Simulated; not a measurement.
Reactions of CH₄F₂GeO (`[CH3][Ge]([OH])([F])[F]`).

Program: an electronic-structure code. Geometries: PBE0-D4/def2-TZVP. ΔE: electronic, gas phase. CCSD(T)/CBS is the MP2 limit (def2-TZVPP, def2-QZVPP) plus CCSD(T) − MP2 in def2-TZVPP, frozen cores. This one scheme is used for every species. Functionals use def2-TZVPP. B3LYP here is the variant with VWN-RPA as its local correlation; programs differ in this. Triplets are unrestricted, without spin–orbit coupling. For Br, Ge outer-core shells are correlated without core-valence functions, which leaves a few kJ/mol of doubt a bond. Scalar relativity is left out up to krypton. One conformer a species, not always the lowest.

| reaction | CCSD(T)/CBS(def2) (eV) |
| --- | --- |
| `[CH3][Ge]([OH])([F])[F]` + H₂O → `[OH][Ge]([OH])([F])[F]` + CH₄ | ? |
| `[CH3][Ge]([OH])([F])[F]` + CH₃SH → `C[S][Ge]([CH3])([F])[F]` + H₂O | -0.02 |
| `[CH3][Ge]([OH])([F])[F]` + HCl → `[CH3][Ge]([F])([F])[Cl]` + H₂O | -0.28 |
| `[CH3][Ge]([OH])([F])[F]` + HBr → `[CH3][Ge]([F])([F])[Br]` + H₂O | -0.34 |
| `[CH3][Ge]([OH])([F])[F]` + NH₃ → `[CH3][Ge]([NH2])([OH])[F]` + H–F | 0.57 |
| `[CH3][Ge]([OH])([F])[F]` + NH₃ → `[CH3][Ge]([NH2])([F])[F]` + H₂O | ? |
| `[CH3][Ge]([OH])([F])[F]` + `C=COCCC` → `C=COCCCC` + `[OH][GeH]([F])[F]` | ? |
| `[CH3][Ge]([OH])([F])[F]` → fluoromethane + `[OH][Ge][F]` | 2.20 |
| `[CH3][Ge]([OH])([F])[F]` → `C[O][GeH]([F])[F]` | 1.16 |
| `[CH3][Ge]([OH])([F])[F]` → `[CH2]` (triplet) + `[OH][GeH]([F])[F]` | 5.09 |

Q: Fill in the missing values. (An estimate is asked.)

A: the program gave: `[CH3][Ge]([OH])([F])[F]` + H₂O → `[OH][Ge]([OH])([F])[F]` + CH₄: -0.27 eV; `[CH3][Ge]([OH])([F])[F]` + NH₃ → `[CH3][Ge]([NH2])([F])[F]` + H₂O: +0.25 eV; `[CH3][Ge]([OH])([F])[F]` + `C=COCCC` → `C=COCCCC` + `[OH][GeH]([F])[F]`: +0.58 eV.

Largest T1 diagnostic: 0.015, for `[OH][Ge][F]`.

Wall-clock times of runs on species here (2 to 19 atoms): PBE0-D4/def2-TZVPP single point (21 runs), 0.15 to 14 s each on 2 to 4 threads, plus one NVIDIA H100 GPU for 3 of the runs; MP2/def2-QZVPP single point (12 runs), 3.6 to 42 s each on 2 to 4 threads, plus one NVIDIA H100 GPU for 3 of the runs. They ran on various AMD EPYC, Arm Neoverse and Intel Xeon processors (where recorded). Some hosts and some GPUs were shared, so the times are rough. The program was a development build.
